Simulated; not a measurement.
Energy profile

The step: CH₇AlN₂ ([CH3][NH][AlH][NH2]) → AlNH₂ ([NH][AlH]) + CH₅N ([CH3][NH2]) (still joined by a long Al–N bond); bonds formed: N2–H5; bonds broken: N4–H5; bonds weakened to dative contacts: Al1–N2 (atoms numbered as in the saddle structure below).

```
atom    x (Å)    y (Å)    z (Å)
 Al1  -0.6950  -0.4965   1.3182
  N2   0.4257  -0.4142  -0.2652
  C3  -0.0294   0.1262  -1.5417
  N4   0.2987   0.7765   1.8635
  H5   0.7938   0.4098   0.5470
  H6  -1.8954  -1.5092   1.4695
  H7   1.1171  -1.1408  -0.4052
  H8  -0.6299  -0.5943  -2.1037
  H9   0.8103   0.4377  -2.1686
 H10  -0.6454   1.0080  -1.3532
 H11   0.4495   1.3967   2.6395
```

Electronic energies by CCSD(T) at an estimated basis limit (MP2 extrapolated from triple and quadruple zeta, plus CCSD(T) − MP2 in triple zeta), on PBE0-D4/def2-TZVP structures; CH$_{7}$AlN$_{2}$, singlet; no counterpoise correction. Program: an electronic-structure code. Basis: def2-TZVPP and def2-QZVPP. Cores are frozen in the correlated methods. Extrapolation: Hartree–Fock as exp(−7.88 √X), correlation as X^−2.97.

(1) Give the profile in eV, counted from the start structure. (Judge from chemistry; the value comes from the calculation.)

No T1 diagnostic of these runs exceeds 0.024.

## Answers

(1) The calculation gives:
```csv
point,eV
start structure,0.000
saddle,2.444
end structure,2.146
"separated: AlNH$_{2}$ (linked as [NH][AlH]; Al1, N4, H6, H11; singlet) + CH$_{5}$N (linked as [CH3][NH2]; N2, C3, H5, H7, H8, H9, H10; singlet)",3.611
```

For scale, one of the runs: CCSD(T)/def2-TZVPP, 233 basis functions, launched by `dft run in.yaml --threads 4 --pin off --events-out ev --progress --plain --max-ram 9574MiB`. Time: 89 s of wall clock on 4 CPU threads of an Intel Xeon; the host was shared. Peak host memory: 4.2 GiB.
